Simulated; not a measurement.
All-electron atom: Mt0.5+ in [Ne] 3s1.5 3p6 3d10 4s2 4p6 4d10 4f14 5s2 5p6 5d10 5f14 6s2 6p6 6d7 7s2 (fractional occupations, a model configuration). All-electron calculation, scalar-relativistic Kohn-Sham, PBE, spin-unpolarised, spherical densities, finite nucleus; Fermi nuclear charge, rms radius 6.02 fm (estimated from 0.836 A^(1/3) + 0.57 fm). Program: a radial shooting solver on a logarithmic mesh with Libxc functionals.

X-ray form factor f0, the Fourier transform of the density (f0(0) = 108.5):

sin(theta)/lambda (1/angstrom),f0 (electrons)
0.05,107.144
0.1,103.527
0.15,98.629
0.2,93.328
0.25,88.124
0.3,83.210
0.4,74.380
0.5,66.799
0.6,60.338
0.8,50.204
1,42.855
1.25,36.232
1.5,31.251
2,23.498

Timing: the run behind this needed 0.19 s of wall time on one thread of Arm Neoverse V2. The host was shared with other jobs, which can slow a run.
